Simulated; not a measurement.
CH$_{6}$AlBS$_{2}$. Charge 0, multiplicity 1. The bonds changed during the relaxation, so this is another structure than the one it started from.

```xyz
11

C     0.512   -1.023    1.632
B     0.263   -0.131    0.368
Al   -0.772   -0.170   -1.396
S    -1.288    1.317    0.342
S     0.760    1.690    0.318
H     1.516   -1.457    1.567
H    -0.188   -1.858    1.704
H     0.465   -0.447    2.561
H    -1.763   -0.603   -2.557
H     0.065    1.232   -2.599
H     0.428    1.450   -1.941
```

Task: List the harmonic frequencies (cm⁻¹, unscaled) at PBE0-D4/def2-TZVP. (An estimate is asked.)

Result: the program gave: 147, 164, 200, 253, 264, 288, 309, 366, 456, 484, 501, 539, 547, 610, 652, 855, 933, 1035, 1092, 1328, 1450, 1457, 1911, 3034, 3102, 3122, 3784.

Task: Is this a minimum?

Result: Yes, all 27 modes are real.

Task: Give the ideal-gas thermochemistry at 298.15 K and 1 bar (rigid rotor, harmonic oscillator; point group C1, symmetry number 1).

Result: Zero-point energy 172.8 kJ/mol; H(298) − E = 197.3 kJ/mol; entropy 364.6 J/(mol·K), of which translation 168.6, rotation 115.8, vibration 80.2; G(298) − E = 88.6 kJ/mol.

Task: Rotational constants (cm⁻¹)?

Result: 0.09199, 0.07908, 0.06174.

Wall-clock times of runs on this molecule (11 atoms): PBE0-D4/def2-TZVP relaxation, 39 s; PBE0-D4/def2-TZVP vibrational analysis, 2.4 min. They ran on 4 threads of Arm Neoverse V2. The hosts were shared, so the times are rough. The program was a development build.
